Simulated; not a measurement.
Gas-phase electronic energies from the program, PBE0-D4/def2-TZVP geometries. CBS: MP2 limit from def2 TZ/QZ plus the TZ coupled-cluster correction, frozen cores. This one scheme is used for every species. DFT in def2-TZVPP. For Ge outer-core shells are correlated without core-valence functions, which leaves a few kJ/mol of doubt a bond. Scalar relativity is left out up to krypton. One conformer a species, not always the lowest.

Reaction (substitution at a C–O bond): `N#COCF` + `[NH2][GeH2][OH]` → `[OH][GeH2][NH]CF` + `N#CO`

```json
{"level": "PBE", "ΔE (eV)": "-0.39"}
{"level": "CCSD(T)/def2-TZVPP", "ΔE (eV)": "-0.37"}
{"level": "HF/CBS(def2)", "ΔE (eV)": "-0.23"}
{"level": "CCSD/CBS(def2)", "ΔE (eV)": "-0.36"}
```

(1) What does CCSD(T)/CBS give? (Best estimate.)

Largest T1 diagnostic among the species: 0.014.

Answers

(1) Computed: -0.38 eV. The listed levels differ from it by -0.01, 0.01, 0.15, 0.02 eV.

In def2-TZVPP, CCSD(T) changes the Hartree–Fock value by −0.12 eV (the triples alone add −0.01 eV) and MP2 changes it by −0.15 eV. The D4 term adds −0.04 eV with B3LYP and −0.02 eV with PBE0; it sums over pairs of atoms, weighted by their polarisabilities, and B3LYP, whose exchange is more repulsive, gets the larger term.

B3LYP here is the variant with VWN-RPA as its local correlation; programs differ in this.

CCSD(T)/CBS has its own doubt, a few kJ/mol and more with outer-core shells, so smaller differences from it don't rank the levels.

Wall-clock times of runs on species here (4 to 11 atoms): PBE0-D4/def2-TZVPP single point (4 runs), 1.8 to 3.7 s each; PBE0-D4/def2-TZVP vibrational analysis (3 runs), 22 s to 3.1 min each. They ran on 2 to 4 threads of AMD EPYC 7R13 or Arm Neoverse V1. The hosts were shared with other jobs. The program was a development build.
